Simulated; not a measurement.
Cu(PH3)(CN) (CH₃CuNP). The state is a singlet with charge 0. Geometry PBE-D4/def2-SVP, basis def2-TZVP.

| atom | x (Å) | y (Å) | z (Å) |
| --- | --- | --- | --- |
| Cu1 | -0.624 | 0.044 | -0.582 |
| P2 | 0.971 | -0.073 | 0.915 |
| H3 | 2.308 | -0.363 | 0.496 |
| H4 | 0.882 | -1.037 | 1.968 |
| H5 | 1.263 | 1.072 | 1.722 |
| C6 | -1.973 | 0.146 | -1.854 |
| N7 | -2.827 | 0.211 | -2.664 |

| run | HOMO (eV) | LUMO (eV) |
| --- | --- | --- |
| A | -6.54 | -2.18 |
| B | -7.78 | -1.40 |
| C | -7.36 | -1.77 |
| D | -9.28 | -0.34 |
| E | -7.60 | -1.63 |
| F | -10.23 | 0.52 |

B3LYP takes the VWN-RPA correlation. HSE06 is defined as in plane-wave codes, on full-range PBE exchange.

Question: The runs used B3LYP, B97M-V, CAM-B3LYP, HSE06, PBE0, ωB97M-V. Estimate which is which.

Answer: A B97M-V (0 % exact exchange); B PBE0 (25 % exact exchange); C HSE06 (range-separated); D CAM-B3LYP (range-separated); E B3LYP (20 % exact exchange); F ωB97M-V (range-separated). Exact exchange lowers occupied and raises empty levels; among semilocal functionals meta-GGAs tend to open the gap a little, and such runs are hard to tell apart. The gap grows from 4.36 eV (B97M-V) to 10.74 eV (ωB97M-V).

Cost: 6 timed runs behind this (inputs of 7 atoms) took 3 to 8 s of wall time each (median 3.9 s), on 4 threads of Arm Neoverse V1. For example: B97M-V/def2-TZVP single point, 8 s; wB97M-V/def2-TZVP single point, 8 s. This isn't a like-for-like benchmark. The hosts were shared with other jobs. The program was a development build.
